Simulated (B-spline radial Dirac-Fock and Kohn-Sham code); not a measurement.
**Magnetic form factor of the 6d shell of Bk**

System: atomic berkelium, [Rn] 5f9 6d2 (not the ground configuration).

These are calculated numbers from an atomic code on a B-spline grid; the model is configuration-average Dirac-Fock orbitals. ⟨j_K⟩ is the integral of the 6d radial density with the spherical Bessel function j_K(4πsr), s = sin θ/λ.

```
s (Å⁻¹)     ⟨j0⟩     ⟨j2⟩     ⟨j4⟩
      0   1.0000   0.0000   0.0000
   0.04   0.7553   0.0900   0.0055
   0.05   0.6525   0.1221   0.0114
   0.06   0.5507   0.1495   0.0197
   0.08   0.3712   0.1838   0.0402
   0.09   0.2980   0.1907   0.0508
   0.11   0.1847   0.1888   0.0691
   0.14   0.0802   0.1643   0.0854
   0.17   0.0254   0.1324   0.0896
   0.22  -0.0105   0.0844   0.0816
   0.27  -0.0163   0.0494   0.0672
   0.33  -0.0106   0.0225   0.0495
    0.4  -0.0017   0.0058   0.0321
    0.5   0.0055  -0.0020   0.0147
   0.61   0.0062  -0.0014   0.0043
   0.76   0.0027   0.0019  -0.0004
   0.93  -0.0003   0.0032  -0.0001
   1.15  -0.0006   0.0018   0.0016
   1.41   0.0005   0.0001   0.0018
```

Radial moments of the shell: ⟨r²⟩ = 25.04, ⟨r⁴⟩ = 1426, ⟨r⁶⟩ = 145900 in powers of bohr.
